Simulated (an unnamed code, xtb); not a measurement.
Breaking the Sb1–H2 bond in ClH2Sb (SMILES [Cl][SbH2]) (multiplicity 1 held, fragments rigid). Energies count from the point at 1.719 Å.
Geometry at that point (charge 0, multiplicity 1):
```xyz
4

Sb    -0.336    -0.343     0.319
H      0.000    -1.701    -0.679
H     -1.719     0.025    -0.632
Cl     1.108     1.128    -0.879
```

```tsv
level	energy at R = 5.499 Å (kcal/mol)	cost
GFN2-xTB	70.99	-
R-HF/def2-SVP	152.89	-
U-HF/def2-SVP	46.16	-
R-MP2/def2-SVP	77.50	-
U-MP2/def2-SVP	60.05	-
R-SCS-MP2/def2-SVP	64.30	-
U-SCS-MP2/def2-SVP	62.22	-
R-CCSD/def2-SVP	71.94	-
U-CCSD/def2-SVP	62.78	-
R-CCSD(T)/def2-SVP	54.04	-
U-CCSD(T)/def2-SVP	62.98	-
R-CCSDT/def2-SVP	63.59	-
R-CCSDT(Q)/def2-SVP	62.92	-
CASSCF(2,2)/def2-SVP	58.86	-
SC-NEVPT2 on CASSCF(2,2)/def2-SVP	60.43	×1
FIC-NEVPT4(SD) on CASSCF(2,2)/def2-SVP	62.55	×1
FIC-MRCISD on CASSCF(2,2)/def2-SVP	63.04	-
FIC-MRCISD+Q on CASSCF(2,2)/def2-SVP	63.28	×1
```

The rows run from 46.16 (U-HF/def2-SVP) to 152.89 kcal/mol (R-HF/def2-SVP). In def2-SVP the value moves R-HF 152.89, R-MP2 77.50, R-CCSD 71.94, R-CCSD(T) 54.04, a shift of -98.85 from R-HF to R-CCSD(T). At this distance the closed-shell reference breaks down, so R-CCSD ends too high (71.94) and R-CCSD(T) falls too low (54.04) beside U-CCSD(T) (62.98) and FIC-MRCISD+Q (63.28): this is a failure of these restricted methods, not the bond's true energy.

Restricted levels (R-, RO-) in cc, def2 and unpolarised 6-31G sets keep to the state of the molecule at rest. Unrestricted levels (U-) break spin symmetry where that is lower. Active spaces are followed from a long bond inwards. Levels need not reach the same state.

Correlated levels freeze the cores. Filled d and f shells under p-block atoms count as core.

Doubts at one or more of the structures used: a restricted determinant that unrestricted orbitals would lower (R-HF/def2-SVP, R-MP2/def2-SVP, R-SCS-MP2/def2-SVP, R-CCSD/def2-SVP, R-CCSD(T)/def2-SVP, R-CCSDT/def2-SVP, R-CCSDT(Q)/def2-SVP); a spin-contaminated determinant (U-HF/def2-SVP, U-MP2/def2-SVP, U-SCS-MP2/def2-SVP, U-CCSD/def2-SVP, U-CCSD(T)/def2-SVP); other coupled-cluster roots lie near (R-CCSD/def2-SVP, R-CCSD(T)/def2-SVP, R-CCSDT/def2-SVP, R-CCSDT(Q)/def2-SVP); T1 above 0.05 (R-CCSD/def2-SVP, R-CCSD(T)/def2-SVP, R-CCSDT/def2-SVP, R-CCSDT(Q)/def2-SVP).

Codes used: unnamed code; xtb for the GFN methods. Values without a source in brackets are computed. In def2 rows elements past Kr take small-core potentials, without spin–orbit coupling. The GFN methods have no spin term and hold the electronic entropy of 300 K.

Costs are rough ratios of core time to FIC-MRCISD+Q on CASSCF(2,2)/def2-SVP (about 4 s over the structures, on one shared machine); a dash marks a level with no comparable run of its own.
